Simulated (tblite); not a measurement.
A tight-binding relaxation on `O=C1[SiH2]O[SiH2][C@@H]1B(O)O`.

Computed with GFN2-xTB geometry optimisation, gas phase (tblite 0.8.0). Start geometry: from a force field or distance geometry. A driver script takes a list of jobs; this job's settings line and coordinates (Å) are shown.

Command:
```bash
OMP_NUM_THREADS=1 python probes_run.py task.json out
```

Input:
```
{"job": {"kind": "relax", "xc": "GFN2-xTB", "basis": "xTB"}, "charge": 0, "multiplicity": 1}
O     -0.362300     1.858300     1.313600
C     -0.695900     0.944200     0.575600
Si    -2.397600     0.304700     0.230600
O     -2.145900    -1.360100     0.441000
Si    -0.448000    -1.618700     0.293100
C      0.186900     0.042800    -0.239300
B      1.707300     0.296400     0.027800
O      2.122400     1.718400     0.082100
O      2.710200    -0.764500    -0.157100
H     -3.381400     0.885900     1.130400
H     -2.646300     0.581600    -1.197800
H      0.071500    -2.076600     1.585000
H     -0.263700    -2.654300    -0.747500
H     -0.062200     0.239600    -1.301100
H      2.036200     1.995900     1.026700
H      3.561200    -0.384700     0.192800
```

Output:
```
step      E/eV     max force
  0    -786.93587    3.697
  1    -787.50338    2.215
  2    -787.68740    2.400
  3    -787.81436    1.066
  4    -787.87165    0.875
  5    -787.99011    1.449
  6    -788.05450    1.538
  7    -788.15904    0.961
  8    -788.23225    1.086
  9    -788.28568    1.015
... (124 lines left out)
134    -788.65620    0.016
135    -788.65623    0.022
136    -788.65626    0.028
137    -788.65629    0.022
138    -788.65633    0.017
139    -788.65636    0.015
140    -788.65639    0.019
141    -788.65641    0.019
142    -788.65643    0.015
143    -788.65645    0.010
```

«max force» is the largest atomic force in eV/Å.

Question: From which step on does the largest force stay under 0.1 eV/Å, and how much energy is left to gain from there?

Answer: From step 121 (0.062 eV/Å), 1.0 meV above the end.

In short: energy lowered by 39.7 kcal/mol over 143 steps; largest atomic force 0.010 eV/Å at the end.

Question: Where do the atoms end?

Answer: 0.751 Å rms from the input after alignment:
```
atom  x, y, z in Å
O1    -0.3711    2.2650   -0.0260
C2    -0.6582    1.0794   -0.0111
Si3   -2.3412    0.3318    0.5552
O4    -1.9247   -1.2378    0.3961
Si5   -0.4163   -1.6986   -0.0901
C6     0.3392    0.0166   -0.4025
B7     1.7517    0.3051    0.3207
O8     2.1505    1.5460    0.6573
O9     2.5383   -0.7623    0.5799
H10   -2.6241    0.5998    1.9582
H11   -3.4176    0.6228   -0.3815
H12    0.1422   -2.4394    1.0311
H13   -0.5972   -2.4689   -1.3182
H14    0.5521    0.1642   -1.4658
H15    1.4970    2.2303    0.4522
H16    3.3718   -0.5450    1.0008
```

Hardware: Arm Neoverse V2, one thread, shared host with 32 logical CPUs at a one-minute load of 10. Cost: 1.0 s of wall time.
Labels such as C1 count atoms from 1, the log's own numbers from 0.
